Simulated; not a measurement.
One change: `OC(O)[SiH2][SiH3]` becomes `C[SiH2]C(O)O`.

PBE0-D4/def2-TZVP geometries, multiplicity 1. Each molecule was computed in one conformer, which needn't be the lowest.

| property | `OC(O)[SiH2][SiH3]` |
| --- | --- |
| size of the dipole moment (ωB97M-V/def2-TZVPP) / D | 0.58 |
| LUMO energy (PBE0/def2-TZVPP) / eV | 0.05 |
| HOMO energy (B3LYP/def2-TZVPP) / eV | -7.62 |
| HOMO–LUMO gap (B3LYP/def2-TZVPP) / eV | 7.48 |
| HOMO energy (PBE0/def2-TZVPP) / eV | -7.83 |
| size of the dipole moment (PBE/def2-TZVPP) / D | 0.73 |

What does the change do to each property? (Best estimate.)

The program gave:
```csv
property,`C[SiH2]C(O)O`,shift
size of the dipole moment (ωB97M-V/def2-TZVPP) / D,0.60,0.02
LUMO energy (PBE0/def2-TZVPP) / eV,0.73,0.68
HOMO energy (B3LYP/def2-TZVPP) / eV,-7.45,0.17
HOMO–LUMO gap (B3LYP/def2-TZVPP) / eV,7.87,0.39
HOMO energy (PBE0/def2-TZVPP) / eV,-7.64,0.19
size of the dipole moment (PBE/def2-TZVPP) / D,0.65,-0.08
```

With PBE0 the HOMO rises by 0.19 eV and the LUMO rises by 0.68 eV, so the gap widens by about 0.49 eV. PBE moves the HOMO by 0.21 eV and ωB97M-V by 0.11 eV. Dipoles are sizes alone; their direction can turn.

B3LYP here is the variant with VWN-RPA as its local correlation; programs differ in this.

Positive LUMOs are unbound, so they and the gaps depend on the basis.

Wall times of runs on species here (13 atoms): PBE0-D4/def2-TZVPP single point (2 runs), 2.5 to 4.5 s each; wB97M-V/def2-TZVPP single point (2 runs), 8 to 17 s each; PBE0-D4/def2-TZVP relaxation (2 runs), 22 to 71 s each. They ran on 4 threads of Arm Neoverse V1 or Intel Xeon Platinum 8488C. The hosts were shared with other jobs. The program was a development build.
